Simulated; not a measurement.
Reactions of C2H7FO2Si2, SMILES `C=C[SiH](O)[SiH](O)F`.

Calculated with an electronic-structure code (gas phase, PBE0-D4/def2-TZVP geometries, no zero-point term in ΔE). CCSD(T)/CBS adds triple-zeta CCSD(T) − MP2 to the extrapolated MP2 energy (def2 sets, frozen cores). This one scheme is used for every species, atoms too. Functionals use def2-TZVPP. Open shells (•) are unrestricted, without spin–orbit coupling. Spin–orbit coupling would lower the free atoms: a little for C, F, O, Si. Each species was taken in one conformer, which may not be the lowest.

| reaction | r2SCAN-D4 (kJ/mol) | HF/CBS(def2) (kJ/mol) | MP2/CBS(def2) (kJ/mol) |
| --- | --- | --- | --- |
| `C=C[Si@@H](O)[Si@@H](O)F` + HCl → `C=C[Si@H](O)[Si@@H](O)Cl` + H–F | 42 | 57 | 31 |
| `C=C[Si@@H](O)[Si@@H](O)F` + H₂ → `O[SiH2][SiH](O)F` + `C=C` | -9 | -38 | -6 |
| `C=C[Si@@H](O)[Si@@H](O)F` → `C=C[SiH](O)O` + `F[SiH]` | 203 | 161 | 193 |
| `C=C[Si@@H](O)[Si@@H](O)F` + `N[SiH3]` → `O[SiH](F)N[SiH3]` + `C=C[SiH2]O` | -98 | -121 | -110 |
| `C=C[Si@@H](O)[Si@@H](O)F` + H₂O → `C=C[SiH](O)O` + `O[SiH2]F` | -131 | -162 | -139 |
| `C=C[Si@@H](O)[Si@@H](O)F` → 2 C• + F• + 7 H• + 2 O• + 2 Si• | 5531 | 4048 | 5664 |

Give the CCSD(T)/CBS values in the same order. (Best estimate.)

The calculation gave: 37, -13, 181, -104, -133, 5543 kJ/mol.

Largest T1 diagnostic: 0.015, for `F[SiH]`.

Wall times of runs on species here (2 to 14 atoms): PBE0-D4/def2-TZVPP single point (14 runs), 0.05 to 5.5 s each on 2 to 4 threads, plus one NVIDIA H100 GPU for 2 of the runs; PBE0-D4/def2-TZVP vibrational analysis (11 runs), 0.15 s to 4 min each on 2 to 4 threads. They ran on various AMD EPYC and Arm Neoverse processors (where recorded). Some hosts and some GPUs were shared, so the times are rough. The program was a development build.
